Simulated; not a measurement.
Values are calculated unless marked as measured or tabulated.
Species: Au+. Configuration: [Xe] 4f14 5d10. Level of theory: scalar-relativistic Kohn-Sham, MS2 meta-GGA, spin-unpolarised, spherical densities, finite nucleus; meta-GGA in the generalised Kohn-Sham scheme; Fermi nuclear charge, rms radius 5.4371 fm (a radial shooting solver on a logarithmic mesh with Libxc functionals).

Radial electron density D(r) = 4 pi r^2 rho(r):

```
   r/bohr * D(r) (the largest magnitude, 148, reaches the edge; | marks zero)
 0.003097 |                 *
 0.004131 |                       *
  0.00551 |                              *
  0.00729 |                                    *
 0.009723 |                                       *
  0.01297 |                                       *
   0.0173 |                                     *
  0.02307 |                                   *
  0.03077 |                                        *
  0.04104 |                                                  *
  0.05474 |                                                      *
  0.07301 |                                               *
  0.09737 |                                          *
   0.1299 |                                                 *
   0.1732 |                                              *
    0.231 |                              *
   0.3081 |                             *
    0.411 |                               *
   0.5481 |                   *
   0.7253 |         *
   0.9673 |       *
     1.29 |    *
    1.721 | *
    2.295 |*
    3.061 *
    4.083 *
    5.445 *
```

D(r) has 4 maxima, at r = 0.0112, 0.0522, 0.145, 0.376 bohr, and minima at 0.0218, 0.0928, 0.267 bohr, inside which lie 1.89, 10.98, 30.06 electrons.

The calculation behind this took 0.14 s (wall time) on one thread (processor not recorded).
